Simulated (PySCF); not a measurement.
Molecule: `CC(C)(C)Br`, C4H9Br.

Bonds (- single, = double, # triple, : aromatic): C1-C2 1.519 Å, C2-C3 1.519 Å, C2-C4 1.519 Å, C2-Br5 1.994 Å. C1 carries H6, H7, H8; C3 carries H9, H10, H11; C4 carries H12, H13, H14.

Geometry PBE0-D3(BJ)/def2-SVP throughout; GIAO in PySCF 2.14, gas phase, one conformer, non-relativistic; equivalent atoms averaged; basis pcSseg-1.

Q: How do the shifts δ (against TMS, HBr at the same level) depend on the functional? (ppm; last column core-seconds on shared hosts with different chips, so compare them loosely; the GGAs took longer than the global hybrids here, which isn't the general rule, and the cause wasn't traced)

A: 
```
functional                    kind    C2  C1/C3/C4    Br5  H6/H7/H8/H9/H10/H11/H12/H13/H14  core-s
        HF            Hartree–Fock  62.9      35.1  433.6                             1.61      11
       LDA                     LDA  77.7      40.4  866.0                             1.78      20
       PBE                     GGA  74.2      38.9  770.8                             1.73      24
      BLYP                     GGA  76.2      39.4  769.2                             1.72      24
      BP86                     GGA  75.3      39.1  767.1                             1.75      24
      OPBE                     GGA  69.7      35.9  706.2                             1.68      23
       KT2                     GGA  72.9      38.9  727.9                             1.78      23
       KT3                     GGA  71.0      37.0  687.8                             1.70      23
     B97-D                     GGA  74.7      38.1  731.3                             1.74      23
     B3LYP           global hybrid  73.6      38.6  703.3                             1.69      15
      PBE0           global hybrid  70.9      37.8  684.2                             1.69      17
  mPW1PW91           global hybrid  71.1      37.7  675.6                             1.68      16
      WP04           global hybrid  77.2      36.9  657.1                             1.60      12
     B97-2           global hybrid  71.0      37.2  669.8                             1.69      12
 BHandHLYP           global hybrid  69.7      37.4  603.2                             1.65      13
 CAM-B3LYP  range-separated hybrid  70.3      38.1  689.1                             1.65      17
   wB97X-D  range-separated hybrid  68.8      37.8  671.0                             1.65      21
   LC-wPBE  range-separated hybrid  64.3      36.3  654.8                             1.60      24
```

Q: Which nucleus moves most, in ppm?

A: Br5 (bromine bonded to C): from 433.6 ppm with HF to 866.0 ppm with LDA. The smallest spread is 0.18 ppm, at H6/H7/H8/H9/H10/H11/H12/H13/H14. Proton shifts span only some 12 ppm, so a few tenths of a ppm matter as much there as several ppm in carbon.

Relativistic effects, spin–orbit coupling among them, are left out; they matter for Br and for the light atoms bonded to it.

Hardware used for the timed runs behind this: one thread of Arm Neoverse V1 (where recorded). Some machines were shared with other jobs.
